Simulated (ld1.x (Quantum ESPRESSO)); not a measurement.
**Sn: ultrasoft pseudisation with PBE, scalar-relativistic reference atom.**

ld1.x (Quantum ESPRESSO) 7.5 was run on this input:

```
&input
   title='Sn', zed=50., rel=1, dft='PBE', iswitch=3,
   config='[Kr] 4d10 5s2 5p2',
   nld=2, rlderiv=2.90, eminld=-3.0, emaxld=5.0, deld=0.02
 /
 &inputp
   pseudotype=3, tm=.true., lloc=-1, rcloc=2.50,
   nlcc=.true., new_core_ps=.true., rcore=1.10,
   which_augfun='PSQ', rmatch_augfun=1.05,
   file_pseudopw='Sn.UPF', file_wfcaegen='ae.wfc', file_wfcncgen='nc.wfc', file_beta='beta', file_chi='chi', file_wfcusgen='us.wfc'
 /
4
5S  1  0   2.00   0.00  1.35  1.60  0.0
5S  1  0   0.00  -0.45  1.35  1.60  0.0
5P  2  1   2.00   0.00  2.35  2.65  0.0
5P  2  1   0.00   1.20  2.35  2.65  0.0
 &test
   configts(1)='5s2 5p2'
 /
```

Command:

```bash
ld1.x < Sn.in > Sn.out
```

The program printed (shortened: banner, matrices, multipoles, cross overlaps and the repeated all-electron block are left out):

```
[... start of the log left out ...]
     --------------------- Generating US pseudopotential ---------------------

      Generating local potential from pseudized AE potential:
      Matching radius rcloc =   2.5000

      Local pseudo, rcloc= 2.492 Estimated cut-off energy=     3.96 Ry

      Computing core charge for nlcc:

       r > 1.11 : true rho core
      Core charge pseudized with two Bessel functions
      Integrated core pseudo-charge :  24.79
      Wfc-us  5S rcutus= 1.589  Estimated cut-off energy=    46.86 Ry
      Wfc-us  5S rcutus= 1.589  Estimated cut-off energy=    47.16 Ry
      Wfc-us  5P rcutus= 2.619  Estimated cut-off energy=    10.95 Ry
      Wfc-us  5P rcutus= 2.619  Estimated cut-off energy=    14.85 Ry

     Q pseudized with Bessel functions
     Expected ecutrho=     226.4747 due to l1=  0   l2=  1

       Warning: n=1, l=0 expected 0 nodes, found 1
       Setting wfc to zero for this iteration
       (This warning will only be printed once per wavefunction)

       Zero norm: self consistency problem; state:  1 (l=  0, j=0.0)

     ------------------- End of pseudopotential generation -------------------

     Computing logarithmic derivative in   2.91318

 %%%%%%%%%%%%%%%%%%%%%%%%%%%%%%%%%%%%%%%%%%%%%%%%%%%%%%%%%%%%%%%%%%%%%%%%%%%%%%
     Error in routine chargeps (1):
     negative rho
 %%%%%%%%%%%%%%%%%%%%%%%%%%%%%%%%%%%%%%%%%%%%%%%%%%%%%%%%%%%%%%%%%%%%%%%%%%%%%%

     stopping ...
```

The run stopped because the pseudo-density turned negative during the self-consistent test, most likely because a state had been found with a wrong node count and its wave set to zero before.

The run took about 0.34 s on one core of a shared server CPU.
